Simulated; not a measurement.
Results of a calculation; reference values are marked as such.
Species: the protactinium ion Pa65+. Configuration: [Ar] 3d8.

Code: a radial shooting solver on a logarithmic mesh with Libxc functionals. Model: scalar-relativistic Kohn-Sham, PBEsol, spin-polarised, spherical densities, finite nucleus; open shells are filled with parallel spins first (spin-orbit coupling, left out, can overturn this in heavy ions); Fermi nuclear charge, rms radius 5.6995 fm.

Energy parts (Ry):
total: -46306.5898
kinetic: 55296.4558
electron-nucleus: -107433.6464
Hartree: 6406.8570
exchange-correlation: -576.2563

Orbitals (lengths in bohr, moments of r in powers of bohr):
1s up: occ. 1; eigenvalue (Ry) -8620.730; <r> 0.01388; <r^4> 2.077e-07
1s down: occ. 1; eigenvalue (Ry) -8620.713; <r> 0.01388; <r^4> 2.077e-07
2s up: occ. 1; eigenvalue (Ry) -1863.678; <r> 0.05810; <r^4> 0.00002815
2s down: occ. 1; eigenvalue (Ry) -1862.893; <r> 0.05809; <r^4> 0.00002812
2p up: occ. 3; eigenvalue (Ry) -1608.836; <r> 0.05390; <r^4> 0.00002515
2p down: occ. 3; eigenvalue (Ry) -1608.163; <r> 0.05388; <r^4> 0.00002511
3s up: occ. 1; eigenvalue (Ry) -684.3475; <r> 0.1462; <r^4> 0.0008868
3s down: occ. 1; eigenvalue (Ry) -683.3997; <r> 0.1463; <r^4> 0.0008888
3p up: occ. 3; eigenvalue (Ry) -612.1209; <r> 0.1486; <r^4> 0.001003
3p down: occ. 3; eigenvalue (Ry) -611.1988; <r> 0.1487; <r^4> 0.001006
3d up: occ. 5; eigenvalue (Ry) -553.3206; <r> 0.1338; <r^4> 0.0007238
3d down: occ. 3; eigenvalue (Ry) -552.1758; <r> 0.1339; <r^4> 0.0007270
4s up: occ. 0; eigenvalue (Ry) -346.9867; <r> 0.2835; <r^4> 0.01131
4s down: occ. 0; eigenvalue (Ry) -346.6462; <r> 0.2838; <r^4> 0.01134
4p up: occ. 0; eigenvalue (Ry) -319.0786; <r> 0.2934; <r^4> 0.01331
4p down: occ. 0; eigenvalue (Ry) -318.7556; <r> 0.2937; <r^4> 0.01335

The highest occupied level is 3d down at -7512.7 eV. The spin density at the nucleus is -122.9 e/bohr^3 (1s -21.4, 2s -279.8, 3s 178.2). The electron density at the nucleus is 6.242e+06 e/bohr^3 (large components only). Summed over all electrons, <r^2> = 0.3984 bohr^2, which gives a Langevin (diamagnetic) susceptibility term of -0.316 x 10^-6 cm^3/mol. The density falls to 0.001 e/bohr^3 at r = 0.51 bohr. Spin moment in Bohr magnetons: 2.

The calculation behind this took 0.14 s on one thread (processor not recorded).
